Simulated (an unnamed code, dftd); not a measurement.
System: LiCl, charge 0, singlet. LiCl (SMILES [Li][Cl]).
B3LYP-D3(BJ)/def2-TZVP minimum from the unnamed code:
```
Li
Cl 1 2.0172
```

Wanted: atomisation energy (electronic, to ground-state atoms), in kcal/mol. UHF or UKS for unpaired electrons; spin-orbit terms are left out. Correlated methods leave the cores frozen. No relativity. CBS(X,Y): correlation extrapolated as X^-3, Hartree-Fock from the larger set. A bracket is a step between two methods taken in the basis named. Full CI freezes restricted core orbitals, also for open shells; the composite that ends in it estimates full CI at the basis-set limit. For partners of very few electrons the exact lower level stands in for a higher one.

Compared with CCSD(T)/CBS(def2-TZVPP,def2-QZVPP) + [CCSDT(Q) - CCSD(T)]/def2-QZVPP + [FCI - CCSDT(Q)]/def2-SVP (unnamed code): 113.7 kcal/mol.

Costs are rough ratios of core time, to one figure, on one kind of shared machine, summed over the single points of the molecules; atoms, geometries and frequencies are left out. The first row took roughly 0.7 core seconds; short runs hold start-up time.

| level | program | cost relative to the first row |
|---|---|---|
| PBE0-D3(BJ)/def2-TZVPD | unnamed code + dftd3 | 1 |
| r2SCANh-D4/def2-TZVPD | unnamed code + dftd4 | 2 |
| CCSD(T)/def2-SVP | unnamed code | 2 |
| CCSDT(Q)/def2-TZVPP | unnamed code | 20 |
| CCSD(T)/CBS(def2-TZVPP,def2-QZVPP) + [CCSDT(Q) - CCSD(T)]/def2-TZVPP + [CCSDTQ - CCSDT(Q)]/def2-SVP | unnamed code | 60 |
| CCSD(T)/CBS(def2-TZVPP,def2-QZVPP) + [CCSDT(Q) - CCSD(T)]/def2-QZVPP + [CCSDTQ - CCSDT(Q)]/def2-SVP | unnamed code | 200 |
| CCSD(T)/CBS(def2-TZVPP,def2-QZVPP) + [CCSDT(Q) - CCSD(T)]/def2-QZVPP + [CCSDTQ - CCSDT(Q)]/def2-TZVPP | unnamed code | 800 |

Question: Which is the cheapest listed level within 2 kcal/mol of that value?

Answer: CCSD(T)/CBS(def2-TZVPP,def2-QZVPP) + [CCSDT(Q) - CCSD(T)]/def2-TZVPP + [CCSDTQ - CCSDT(Q)]/def2-SVP.
```tsv
level	difference (kcal/mol)
PBE0-D3(BJ)/def2-TZVPD	-5.1
r2SCANh-D4/def2-TZVPD	-3.4
CCSD(T)/def2-SVP	-15.5
CCSDT(Q)/def2-TZVPP	-7.3
CCSD(T)/CBS(def2-TZVPP,def2-QZVPP) + [CCSDT(Q) - CCSD(T)]/def2-TZVPP + [CCSDTQ - CCSDT(Q)]/def2-SVP	0.0
CCSD(T)/CBS(def2-TZVPP,def2-QZVPP) + [CCSDT(Q) - CCSD(T)]/def2-QZVPP + [CCSDTQ - CCSDT(Q)]/def2-SVP	0.0
CCSD(T)/CBS(def2-TZVPP,def2-QZVPP) + [CCSDT(Q) - CCSD(T)]/def2-QZVPP + [CCSDTQ - CCSDT(Q)]/def2-TZVPP	0.0
```
